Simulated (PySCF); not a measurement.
Calibrating a computed adiabatic ionisation energy

Computed at ωB97X-D3(BJ)/ma-def2-TZVP // PBE0-D3(BJ)/def2-SVP with PySCF (density fitting, grid level 2). The prefix ma- adds one diffuse s and one diffuse p function on all atoms but H. ωB97X-D3(BJ) is ωB97X-V with D3(BJ) in place of VV10. Zero-point energies come from unscaled PBE0-D3(BJ)/def2-SVP harmonic frequencies.

```tsv
molecule	computed / eV	measured / eV
hydroquinone, `Oc1ccc(O)cc1` (C6H6O2)	7.74	7.94
phenol, `Oc1ccccc1` (C6H6O)	8.35	?
dimethyl ether, `COC` (C2H6O)	9.82	10.03
methyl acetate, `COC(C)=O` (C3H6O2)	10.11	10.25
ethanol, `CCO` (C2H6O)	10.26	10.48
oxirane, `C1CO1` (C2H4O)	10.48	10.56
acetic acid, `CC(=O)O` (C2H4O2)	10.51	10.65
propiolaldehyde, `C#CC=O` (C3H2O)	10.58	10.80
```

Problem. Fit a straight line to the complete rows and predict the measured value of phenol, `Oc1ccccc1` (C6H6O).

Solution. measured = 0.327 + 0.9845·computed (7 points, rms 0.05 eV, correlation 0.999). At 8.35 this gives 8.55 eV; the measured value is 8.49 eV, so the fit is off by 0.06.

Measured values: NIST Chemistry WebBook, evaluated or the median of agreeing entries.

(phenol) Run with `OMP_NUM_THREADS=1 python redox_run.py task.json out` on 1 thread of Arm Neoverse V1, a shared host. Structures, frequencies and single points: 19 min of wall time.
